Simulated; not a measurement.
Calculated with an electronic-structure code (gas phase, PBE0-D4/def2-TZVP geometries, no zero-point term in ΔE). CBS: MP2 limit from def2 TZ/QZ plus the TZ coupled-cluster correction, frozen cores. This one scheme is used for every species. Functionals use def2-TZVPP. B3LYP here is the variant with VWN-RPA as its local correlation; programs differ in this. For Ge outer-core shells are correlated without core-valence functions, which leaves a few kJ/mol of doubt a bond. Scalar relativity is left out up to krypton. Each species was taken in one conformer, which may not be the lowest.

`[BH2][GeH]([CH3])[F]` + `O[Si](O)(O)O` → `CO[Si](O)(O)O` + `[BH2][GeH2][F]`  (substitution at a C–Ge bond)

```tsv
level	ΔE (kcal/mol)	difference from CCSD(T)/CBS
PBE-D4	23.5	-1.7
r2SCAN-D4	24.1	-1.1
PBE0-D4	23.9	-1.3
B3LYP-D4	22.4	-2.8
ωB97X-V	22.8	-2.4
ωB97M-V	23.9	-1.3
B2PLYP	23.9	-1.3
PBE	23.6	-1.6
r2SCAN	24.2	-1.0
PBE0	24.1	-1.1
B3LYP	22.7	-2.5
HF/def2-TZVPP	21.3	-3.9
MP2/def2-TZVPP	26.6	1.4
SCS-MP2/def2-TZVPP	24.6	-0.6
CCSD/def2-TZVPP	24.5	-0.7
CCSD(T)/def2-TZVPP	24.8	-0.4
HF/def2-QZVPP	21.0	-4.2
MP2/def2-QZVPP	26.7	1.5
SCS-MP2/def2-QZVPP	24.8	-0.4
HF/CBS(def2)	20.9	-4.3
MP2/CBS(def2)	27.0	1.8
CCSD/CBS(def2)	25.0	-0.2
CCSD(T)/CBS	25.2	0
```

Largest T1 diagnostic among the species: 0.012.

In def2-TZVPP, CCSD(T) changes the Hartree–Fock value by +3.4 kcal/mol (the triples alone add +0.2 kcal/mol) and MP2 changes it by +5.2 kcal/mol.

CCSD(T)/CBS has its own doubt, a few kJ/mol and more with outer-core shells, so smaller differences from it don't rank the levels.

Wall-clock times of runs on species here (7 to 12 atoms): PBE-D4/def2-TZVPP single point (4 runs), 1.9 to 4.8 s each; wB97X-V/def2-TZVPP single point (4 runs), 6 to 13 s each; PBE0-D4/def2-TZVP relaxation (4 runs), 15 to 44 s each; PBE0-D4/def2-TZVP vibrational analysis (3 runs), 64 s to 4.1 min each. They ran on 2 to 4 threads of Arm Neoverse V1 or Arm Neoverse V2 (where recorded). Some hosts were shared with other jobs. The program was a development build.
